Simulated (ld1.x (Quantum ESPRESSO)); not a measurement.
# Before and after: TM semilocal potential for Am

- Element: americium
- Generator: ld1.x (Quantum ESPRESSO) 7.5
- Type: norm-conserving Troullier–Martins (semilocal form)
- Functional: PBE
- Relativity: scalar-relativistic
- Frozen core: [Rn] 5f6
- Valence charge: 3
- Reference configuration: 6d1 7s0 7p0 (charge +2)
- Partial waves: 7s (bound, empty): rc 3.00 bohr; 6d (bound): rc 2.30 bohr; 7p (bound, empty): rc 3.10 bohr
- Local potential: the p channel
- Core correction: a·sin(br)/r model core inside 1.60 bohr

Change: core correction a·sin(br)/r model core inside 2.64 bohr.

Cutoffs: the cutoffs (Ry, on a coarse ladder) from which the occupation-weighted sum of valence levels, in a spherical-Bessel basis at the reference potential, stays within 10 and 1 mRy of its value at 400 Ry; they do not see the model core or the augmentation charge, which bear on the density cutoff. Errors are all-electron minus pseudo energies relative to the spin-unpolarised reference configuration.

Question: What does the change do?

Answer: The potential gets neither clearly harder nor softer (10 Ry and 18 Ry → 10 Ry and 18 Ry); of the 7 tests that both files solve, the error grows in 1 and shrinks in 4 by more than 15 % and 0.3 meV (median size 52.3 → 39.8 meV); neither file shows a bound ghost. A semilocal file is local in each channel, so a ghost entry of none says nothing of the separable form that plane-wave codes build from it. A wider model core is smoother and lowers the density cutoff, which this test does not measure.

| quantity | base | changed |
| --- | --- | --- |
| cutoff, loose | 10 Ry | 10 Ry |
| cutoff, tight | 18 Ry | 18 Ry |
| bound ghosts | none | none |
| error for 6d1 7s2 7p0, meV [ΔE -19.68 eV] | -72 | -55 |
| error for 6d1 7s1 7p0, meV [ΔE -12.64 eV] | -28 | -21 |
| error for 6d1 7s1.5 7p0, meV [ΔE -16.82 eV] | -52 | -40 |
| error for 6d2 7s1 7p0, meV [ΔE -17.27 eV] | -144 | -130 |
| error for 6d1 7s1 7p1, meV [ΔE -16.22 eV] | -3.6 | +4.4 |
| error for 6d2 7s0 7p0, meV [ΔE -10.67 eV] | -118 | -104 |
| error for 6d0 7s2 7p1, meV [ΔE -18.24 eV] | -28 | +6.0 |
| s: phases at 3.37 bohr within 0.05 rad from the reference energy up to (Ry; the scan ends near 5) | 0.7 | 0.7 |
| p: phases at 3.37 bohr within 0.05 rad from the reference energy up to (Ry; the scan ends near 5) | -0.6 | -0.6 |
| d: phases at 3.37 bohr within 0.05 rad from the reference energy up to (Ry; the scan ends near 5) | 1.0 | 1.0 |

Timing: of two timed runs behind this, the shorter took 3.3 s of wall time and the longer 4.9 s, on one thread (processor not recorded).
